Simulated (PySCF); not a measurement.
**Deuteron quadrupole couplings in trans-decalin**

Species: trans-decalin, C10H18.
Geometry (PBE0-D3(BJ)/def2-SVP, Å), atoms numbered from 1 in this order:
```
atom  x, y, z in Å
C1    -2.5075   -0.7295    0.2879
C2    -2.5044    0.7870    0.1312
C3    -1.1912    1.3898    0.6152
C4     0.0175    0.7661   -0.0772
C5     1.3366    1.3632    0.4053
C6     2.5390    0.7339   -0.2876
C7     2.5360   -0.7825   -0.1308
C8     1.2227   -1.3853   -0.6147
C9     0.0140   -0.7617    0.0777
C10   -1.3051   -1.3588   -0.4049
H11   -2.4781   -0.9821    1.3634
H12   -3.4449   -1.1563   -0.1044
H13   -3.3550    1.2327    0.6722
H14   -2.6477    1.0410   -0.9347
H15   -1.0950    1.2320    1.7057
H16   -1.1870    2.4820    0.4611
H17   -0.0703    0.9776   -1.1628
H18    1.4183    1.2060    1.4971
H19    1.3297    2.4556    0.2520
H20    2.5094    0.9865   -1.3630
H21    3.4764    1.1608    0.1046
H22    3.3865   -1.2282   -0.6719
H23    2.6794   -1.0365    0.9351
H24    1.2186   -2.4776   -0.4606
H25    1.1265   -1.2277   -1.7053
H26    0.1018   -0.9732    1.1633
H27   -1.3867   -1.2016   -1.4967
H28   -1.2981   -2.4511   -0.2515
```

Level: PBE0/pcSseg-1 (PySCF, non-relativistic); Q(2H) = 0.00286 b; rigid geometry, the same for H and D, with no vibrational averaging.

Question: Rank these positions by the coupling χzz of a deuteron there, largest first.
A. H23 (methylene hydrogen)
B. H22 (methylene hydrogen)
C. H26 (methine hydrogen)

Answer: B (194 kHz), A (190 kHz), C (183 kHz).

Q: What are Vzz, η and χzz (234.96 MHz × Q × Vzz) at all hydrogens?

A: 
| atom | bonded to | bond length (Å) | Vzz (au) | η | χzz (kHz) |
| --- | --- | --- | --- | --- | --- |
| H11 | C1 | 1.105 | 0.2820 | 0.01 | 189 |
| H12 | C1 | 1.102 | 0.2885 | 0.02 | 194 |
| H13 | C2 | 1.102 | 0.2885 | 0.02 | 194 |
| H14 | C2 | 1.105 | 0.2821 | 0.01 | 190 |
| H15 | C3 | 1.106 | 0.2804 | 0.02 | 188 |
| H16 | C3 | 1.103 | 0.2867 | 0.02 | 193 |
| H17 | C4 | 1.109 | 0.2725 | 0.01 | 183 |
| H18 | C5 | 1.106 | 0.2804 | 0.02 | 188 |
| H19 | C5 | 1.103 | 0.2867 | 0.02 | 193 |
| H20 | C6 | 1.105 | 0.2820 | 0.01 | 189 |
| H21 | C6 | 1.102 | 0.2885 | 0.02 | 194 |
| H22 | C7 | 1.102 | 0.2885 | 0.02 | 194 |
| H23 | C7 | 1.105 | 0.2821 | 0.01 | 190 |
| H24 | C8 | 1.103 | 0.2867 | 0.02 | 193 |
| H25 | C8 | 1.106 | 0.2804 | 0.02 | 188 |
| H26 | C9 | 1.109 | 0.2725 | 0.01 | 183 |
| H27 | C10 | 1.106 | 0.2804 | 0.02 | 188 |
| H28 | C10 | 1.103 | 0.2867 | 0.02 | 193 |

Q: Give the 2H NMR doublet splittings at H21 for a magnetic field along the z, y and x axes of the gradient: 3χ/2, 3χ(1 + η)/4, 3χ(1 − η)/4.

A: With |χ| = 193.9 kHz and η = 0.016: 291, 148 and 143 kHz, to first order and without motion.

The structure is a single PBE0-D3(BJ)/def2-SVP conformer in the gas phase; no vibrational or solvent corrections. With so small a basis the couplings can be 20 % off.

Cost: the PBE0/pcSseg-1 NMR shielding run behind this (28 atoms in its input) took 77 s of wall time on one thread (processor not recorded).
